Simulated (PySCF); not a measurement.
A GIAO shielding run with PySCF (density fitting, non-relativistic, gas phase) on SMILES [CH3][Ge]([CH3])([CH3])[CH3], C4H12Ge:

```
$ OMP_NUM_THREADS=1 python probes_run.py task.json out

{"job": {"kind": "nmr", "xc": "B97-2", "basis": "pcSseg-2", "pop": false}, "charge": 0, "multiplicity": 1}
C      0.059197    -1.117434    -1.606545
Ge     0.000875     0.000653     0.000373
C     -0.094685     1.886182    -0.520519
C     -1.580075    -0.466487     1.057845
C      1.612231    -0.300573     1.071811
H     -0.789483    -0.897547    -2.257267
H      0.019786    -2.175619    -1.340181
H      0.976994    -0.938929    -2.169711
H     -0.073933     2.531039     0.360113
H     -1.016218     2.087375    -1.070259
H      0.750225     2.151743    -1.159123
H     -2.493204    -0.270286     0.492714
H     -1.564335    -1.524486     1.326499
H     -1.614559     0.119883     1.978473
H      1.686355    -1.348417     1.369337
H      2.507533    -0.042226     0.502731
H      1.591812     0.311454     1.975593
```

Hardware: 1 thread of an Intel Xeon, shared host.

(1) How large is the calculation?

(2) How long does it take, and how much memory does it need?

(3) And these other runs on the same molecule and hardware: GIAO shielding at KT3/pcSseg-2; GIAO shielding at PBE0/pcSseg-2; GIAO shielding at wB97X-D/pcSseg-2?

Results:

(1) 68 electrons, 375 basis functions and 1085 auxiliary functions.

(2) 68 s of wall time, with 11 SCF cycles and 4 response iterations; peak memory 2 GiB. Times on a shared host scatter by some tens of per cent.

(3) KT3/pcSseg-2: 375 functions, 81 s; PBE0/pcSseg-2: 375 functions, 65 s; wB97X-D/pcSseg-2: 375 functions, 92 s.
